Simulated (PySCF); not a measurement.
C4H5Cl2F, SMILES C=C(F)CC(Cl)Cl. Atoms are numbered in the order given.

```xyz
12

C     -2.3949     0.1236    -0.8036
C     -1.4997    -0.5716    -0.1018
F     -1.7232    -0.8513     1.1940
C     -0.1972    -1.1211    -0.5919
C      1.0346    -0.2665    -0.3025
Cl     1.2672    -0.0062     1.4525
Cl     0.9504     1.2987    -1.1755
H     -2.2039     0.3554    -1.8517
H     -3.3120     0.4818    -0.3315
H     -0.0310    -2.1073    -0.1258
H     -0.2430    -1.2616    -1.6830
H      1.9437    -0.7648    -0.6634
```

Geometry optimised at r2SCAN-D4/def2-SVP. The structure was generated by enumeration, and PubChem lists no compound with its InChIKey, so it may never have been made. One conformer was computed; it need not be the lowest.

The numbers are results of PBE0/def2-TZVP run with PySCF, not measurements.

ESP charges are fitted to the potential on shells at 1.4 to 2.0 van der Waals radii. Atomic charges (e):

```tsv
atom	IAO	ESP fit	Löwdin	Mulliken	meta-Löwdin
C1	-0.38	-0.62	-0.20	-0.32	-0.32
C2	0.30	0.29	-0.35	0.20	0.29
F3	-0.28	-0.15	0.19	-0.18	-0.27
C4	-0.29	-0.15	-0.27	-0.24	-0.23
C5	-0.08	-0.21	-0.74	0.02	-0.02
Cl6	-0.07	-0.04	0.32	-0.10	-0.09
Cl7	-0.08	-0.06	0.31	-0.11	-0.10
H8	0.17	0.23	0.14	0.14	0.14
H9	0.17	0.25	0.14	0.15	0.14
H10	0.17	0.13	0.16	0.15	0.14
H11	0.17	0.13	0.16	0.15	0.14
H12	0.19	0.21	0.13	0.16	0.15
```

Computed Mayer and Wiberg (Löwdin basis) orders of the bonds:
```json
[
 {"bond": "C1–C2", "Mayer": "1.91", "Wiberg": "2.09"},
 {"bond": "C2–F3", "Mayer": "1.06", "Wiberg": "1.70"},
 {"bond": "C2–C4", "Mayer": "0.99", "Wiberg": "1.19"},
 {"bond": "C4–C5", "Mayer": "1.00", "Wiberg": "1.25"},
 {"bond": "C5–Cl6", "Mayer": "1.10", "Wiberg": "1.63"},
 {"bond": "C5–Cl7", "Mayer": "1.08", "Wiberg": "1.61"},
 {"bond": "C1–H8", "Mayer": "0.93", "Wiberg": "0.88"},
 {"bond": "C1–H9", "Mayer": "0.95", "Wiberg": "0.88"},
 {"bond": "C4–H10", "Mayer": "0.94", "Wiberg": "0.81"},
 {"bond": "C4–H11", "Mayer": "0.93", "Wiberg": "0.81"},
 {"bond": "C5–H12", "Mayer": "0.95", "Wiberg": "0.87"}
]
```
